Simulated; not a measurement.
Reactions of Cl₂H₂S₂Ti (`[SH][Ti]([SH])([Cl])[Cl]`).

Calculated with an electronic-structure code (gas phase, PBE0-D4/def2-TZVP geometries, no zero-point term in ΔE). CBS: MP2 limit from def2 TZ/QZ plus the TZ coupled-cluster correction, frozen cores. This one scheme is used for every species. DFT in def2-TZVPP. For Ti outer-core shells are correlated without core-valence functions, which leaves a few kJ/mol of doubt a bond. Scalar relativity is left out up to krypton. Each species was taken in one conformer, which may not be the lowest.

```tsv
reaction	ωB97X-V (kcal/mol)	ωB97M-V (kcal/mol)	PBE-D4 (kcal/mol)	MP2/CBS(def2) (kcal/mol)
`[SH][Ti]([SH])([Cl])[Cl]` + HCl → `[SH][Ti]([Cl])([Cl])[Cl]` + H₂S	-13.4	-13.0	-11.7	-11.1
`[SH][Ti]([SH])([Cl])[Cl]` + H₂S → `[SH][Ti]([SH])([SH])[Cl]` + HCl	13.8	13.4	11.9	11.5
`[SH][Ti]([SH])([Cl])[Cl]` + H₂O → `[OH][Ti]([SH])([Cl])[Cl]` + H₂S	-12.2	-10.7	-7.6	-3.2
`[SH][Ti]([SH])([Cl])[Cl]` + H–F → `[F][Ti]([SH])([Cl])[Cl]` + H₂S	-20.5	-18.7	-16.3	-8.2
`[SH][Ti]([SH])([Cl])[Cl]` + CH₃OH → `C[O][Ti]([SH])([Cl])[Cl]` + H₂S	-17.6	-16.0	-13.9	-11.8
```

Q: Give the CCSD(T)/CBS values in the same order. (Best estimate.)

A: the program gave: -12.0, 12.4, -7.2, -13.3, -14.6 kcal/mol.

Largest T1 diagnostic: 0.028, for `[SH][Ti]([SH])([SH])[Cl]`, so its coupled-cluster energy is less sure.

Wall times of runs on species here (2 to 10 atoms): PBE-D4/def2-TZVPP single point (11 runs), 0.2 to 7 s each on 2 to 4 threads, plus one NVIDIA H100 GPU for 2 of the runs; PBE0-D4/def2-TZVP vibrational analysis (9 runs), 0.8 s to 3.7 min each on 2 to 4 threads. They ran on various AMD EPYC and Arm Neoverse processors (where recorded). Some hosts and some GPUs were shared, and the program was a development build.
